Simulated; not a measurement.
Molecule: 3-fluorocyclobutan-1-one, C₄H₅FO, charge 0, multiplicity 1. 
Coordinates optimised at B3LYP-D3(BJ)/def2-TZVP:
```
C
F 1 1.3862
H 1 1.0892 2 107.59
C 1 1.5448 3 114.61 2 128.27
H 4 1.0891 1 118.54 3 -11.05
H 4 1.0925 5 109.39 1 129.02
C 4 1.5325 5 116.82 6 128.10
O 7 1.1944 4 133.92 5 -45.57
C 7 1.5325 8 133.92 4 -174.55
H 9 1.0891 7 116.82 8 45.57
H 9 1.0925 10 109.39 7 128.10
```

Computed values are from the program. Correlated levels leave the core frozen unless marked. UHF or UKS for open shells. Spin-orbit coupling is left out. Non-relativistic. CBS marks a two-point X^-3 extrapolation of the correlation energy; Hartree-Fock from the larger set. [CCSD(T)-MP2]/basis is that difference in the basis named.

```
Item                                                                                 Result
---------------------  --------------------------------------------------------------------
atomisation energy De  1130.3 kcal/mol at RI-MP2/CBS(cc-pVTZ,cc-pVQZ)+[CCSD(T)-MP2]/cc-pVTZ
total energy              -330.1368 Eh at RI-MP2/CBS(cc-pVTZ,cc-pVQZ)+[CCSD(T)-MP2]/cc-pVTZ
dipole moment                                                 1.61 D at CCSD(T)/aug-cc-pVDZ
T1 diagnostic                                                         0.013 at CCSD/cc-pVTZ
```
